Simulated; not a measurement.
All-electron atom: As+ in [Ar] 3d10 4s1 4p2 5p1 (not the ground configuration). Calculated with a radial shooting solver on a logarithmic mesh with Libxc functionals: Dirac Kohn-Sham, HCTH/407, spin-unpolarised, spherical densities, finite nucleus; open shells fill j = l - 1/2 first; Fermi nuclear charge, rms radius 4.0968 fm.

Radial electron density D(r) = 4 pi r^2 rho(r):

```
   r/bohr * D(r) (the largest magnitude, 47.4, reaches the edge; | marks zero)
 0.002053 | *
 0.002782 |  *
  0.00374 |    *
 0.005029 |      *
 0.006815 |           *
 0.009163 |                 *
  0.01242 |                         *
   0.0167 |                                  *
  0.02245 |                                          *
  0.03042 |                                              *
   0.0409 |                                            *
  0.05499 |                                       *
  0.07453 |                                      *
   0.1002 |                                              *
   0.1347 |                                                      *
   0.1826 |                                                 *
   0.2455 |                                 *
   0.3327 |                            *
   0.4473 |                                  *
   0.6014 |                               *
    0.815 |                 *
    1.096 |      *
    1.473 |  *
    1.997 | *
    2.684 |*
    3.609 *
    4.891 *
    6.576 *
    8.912 *
    11.98 *
```

D(r) has 4 maxima, at r = 0.0319, 0.144, 0.492, 4.93 bohr, and minima at 0.0672, 0.312, 4.34 bohr, inside which lie 2.10, 11.02, 31.17 electrons.

Cost: the run behind this took 0.16 s of wall time on one thread (processor not recorded).
